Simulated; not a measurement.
Problem. Name a neutral molecule of B, C, O and H with HOMO–LUMO gap (PBE0/def2-TZVPP) between 6.00 and 6.30 eV and HOMO–LUMO gap (B3LYP/def2-TZVPP) between 5.70 and 6.00 eV (PBE0-D4/def2-TZVP geometry).

Solution. `BCC(B)O` (6.23 eV, 5.74 eV); `B/C=C/O` (6.14 eV, 5.70 eV); `CBBOC` (6.09 eV, 5.72 eV); `BC(=O)O` (6.28 eV, 5.82 eV); `BC(=O)OC` (6.25 eV, 5.79 eV); `BC1BOCO1` (6.26 eV, 5.79 eV). Other molecules can fit too; these were computed, each in one conformer that needn't be the lowest.

B3LYP here is the variant with VWN-RPA as its local correlation; programs differ in this.

Wall times of runs on species here: PBE0-D4/def2-TZVP vibrational analysis (3 runs), 59 s to 2.5 min each. They ran on 2 to 4 threads of Arm Neoverse V1 or Intel Xeon Platinum 8488C (where recorded). Some shared hosts; development build.
